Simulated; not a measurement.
Charge is removed step by step from the 2p3/2 level of Mt, starting from [He] 2s2 2p(1/2: 2, 3/2: 4) 3s2 3p6 3d10 4s2 4p6 4d10 4f14 5s2 5p6 5d10 5f14 6s2 6p6 6d7 7s2. Method: Dirac Kohn-Sham, PBE, spin-unpolarised, spherical densities, finite nucleus; open shells fill j = l - 1/2 first; Fermi nuclear charge, rms radius 6.02 fm (estimated from 0.836 A^(1/3) + 0.57 fm); computed with a radial shooting solver on a logarithmic mesh with Libxc functionals.

| removed (e) | E - E(0) (eV) | eigenvalue (eV) | E minus straight line (eV) |
|---|---|---|---|
| 0 | 0.000 | -25386 | 0.000 |
| 0.125 | 3176.2 | -25433 | -20.341 |
| 0.25 | 6358.1 | -25479 | -34.886 |
| 0.375 | 9545.9 | -25525 | -43.628 |
| 0.5 | 12739.5 | -25572 | -46.559 |
| 0.625 | 15938.9 | -25619 | -43.669 |
| 0.75 | 19144.1 | -25665 | -34.951 |
| 0.875 | 22355 | -25712 | -20.397 |
| 1 | 25572 | -25759 | 0.000 |

Removing the whole electron costs 25572 eV by Delta-SCF, against 25386 eV from minus the eigenvalue at the starting occupation. Slater's transition state (half an electron removed) gives 25572 eV. Integrating minus the eigenvalue over the occupation (Janak's theorem) gives 25572 eV. The mean slope of the eigenvalue, de/dn, is 372 eV per electron.

Run times: 9 timed runs behind this took 0.22 to 0.24 s of wall time each (median 0.23 s), on one thread (processor not recorded).
